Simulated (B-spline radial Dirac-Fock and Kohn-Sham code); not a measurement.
## Form factor and incoherent scattering function of Pa⁹⁰⁺

System: the Pa⁹⁰⁺ ion in the configuration 1s1.

Input of the calculation (task.json; shells as n, l, electrons):

```json
{"items": [{
  "Z": 91,
  "q": 90,
  "cfg": [[1, 0, 1]],
  "A": 231,
  "rrms": 5.6995,
  "do": ["scatter"],
  "s": [0.0, 0.05, 0.1, 0.15, 0.2, 0.25, 0.3, 0.35, 0.4, 0.45, 0.5, 0.6, 0.7, 0.8, 0.9, 1.0, 1.1, 1.2, 1.4, 1.6, 1.8, 2.0, 2.5, 3.0, 3.5, 4.0, 5.0, 6.0],
  "pz": [0, 0.1, 0.2, 0.3, 0.4, 0.5, 0.6, 0.8, 1.0, 1.2, 1.4, 1.6, 1.8, 2.0, 2.5, 3.0, 4.0, 5.0, 7.0, 10.0, 15.0, 20.0, 30.0, 40.0, 60.0, 100.0],
  "hv_scatter": [1000, 5000, 10000, 17479.3, 20000, 200000, 500000, 1000000]
}]}
```

Command: `python xray_run.py task.json out`

These are calculated numbers from a radial atomic solver; the model is relativistic Hartree-Fock (Dirac-Fock) wave functions, averaged over the configuration. f₀ is the Fourier transform of the spherical electron density, S the Waller-Hartree incoherent function, and s = sin θ/λ. The electron scattering factor follows from the Mott-Bethe formula f_e = 0.023934 Å⁻¹·(Z − f₀)/s².

| s (Å⁻¹) | f₀ | S | f_e (Å) |
| --- | --- | --- | --- |
| 0 | 1.000 | 0.000 | – |
| 0.05 | 1.000 | 0.000 | 861.624 |
| 0.1 | 1.000 | 0.000 | 215.406 |
| 0.15 | 1.000 | 0.000 | 95.736 |
| 0.2 | 1.000 | 0.000 | 53.852 |
| 0.25 | 1.000 | 0.000 | 34.465 |
| 0.3 | 1.000 | 0.000 | 23.934 |
| 0.35 | 1.000 | 0.000 | 17.584 |
| 0.4 | 1.000 | 0.001 | 13.463 |
| 0.45 | 1.000 | 0.001 | 10.637 |
| 0.5 | 1.000 | 0.001 | 8.616 |
| 0.6 | 0.999 | 0.001 | 5.984 |
| 0.7 | 0.999 | 0.002 | 4.396 |
| 0.8 | 0.999 | 0.002 | 3.366 |
| 0.9 | 0.998 | 0.003 | 2.659 |
| 1 | 0.998 | 0.004 | 2.154 |
| 1.1 | 0.998 | 0.005 | 1.780 |
| 1.2 | 0.997 | 0.006 | 1.496 |
| 1.4 | 0.996 | 0.008 | 1.099 |
| 1.6 | 0.995 | 0.010 | 0.841 |
| 1.8 | 0.994 | 0.013 | 0.665 |
| 2 | 0.992 | 0.015 | 0.539 |
| 2.5 | 0.988 | 0.024 | 0.345 |
| 3 | 0.983 | 0.034 | 0.239 |
| 3.5 | 0.977 | 0.046 | 0.176 |
| 4 | 0.970 | 0.060 | 0.135 |
| 5 | 0.953 | 0.091 | 0.086 |
| 6 | 0.934 | 0.128 | 0.060 |

f₀ starts at the number of electrons, 1. The sum of ⟨r²⟩ over the electrons is 0.0002641 bohr². For an ion f_e diverges as s goes to zero, because of the net charge.
